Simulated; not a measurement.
Total energies of Cu(AsH3)(OMe) (CH₆AsCuO) from the program at r2SCAN-D4/def2-TZVP, gas phase (1 Eh = 27.2114 eV = 2625.5 kJ/mol). The reference geometry is relaxed at r2SCAN-D4/def2-SVP.

```xyz
10

Cu   -0.320   -0.394    0.065
As    0.494   -2.181    1.091
H     1.780   -2.809    0.599
H    -0.306   -3.463    1.187
H     0.890   -2.111    2.552
O    -1.052    0.985   -0.765
C    -0.492    2.203   -1.098
H    -0.149    2.801   -0.221
H    -1.233    2.842   -1.629
H     0.388    2.128   -1.781
```

```
                 state   geometry  energy (Eh)
      charge 0 singlet  reference  -3993.30342
      charge 1 doublet  reference  -3993.02470
free Cu atom (doublet)          –  -1640.46806
free As atom (quartet)          –  -2235.79940
 free H atom (doublet)          –     -0.49993
 free O atom (triplet)          –    -75.05861
 free C atom (triplet)          –    -37.83292
```

Question: Work out the vertical ionisation energy to the doublet.

Answer: E(charge 1 doublet) − E(charge 0 singlet) = -3993.02470 − (-3993.30342) = 0.27872 Eh = 7.58 eV. For comparison, −ε of the highest occupied level is 4.62 eV at this level, 2.96 eV less.

Question: What is the binding energy per atom against free atoms?

Answer: Atoms: 1 × (-1640.46806) + 1 × (-2235.79940) + 6 × (-0.49993) + 1 × (-75.05861) + 1 × (-37.83292) = -3992.15857 Eh. Binding: -3992.15857 − (-3993.30342) = 1.14485 Eh = 31.15 eV, or 3.12 eV for each of 10 atoms (no zero-point energy, no counterpoise term).

Cost: of two timed runs behind this (r2SCAN-D4/def2-TZVP single point; inputs of 10 atoms), the shorter needed 8 s of wall time and the longer 32 s, on 4 threads of Arm Neoverse N1. Launch command: `dft run in.yaml --threads 4 --pin off --events-out ev --progress --plain --max-ram 3916MiB`. The hosts were shared, and the program was a development build.
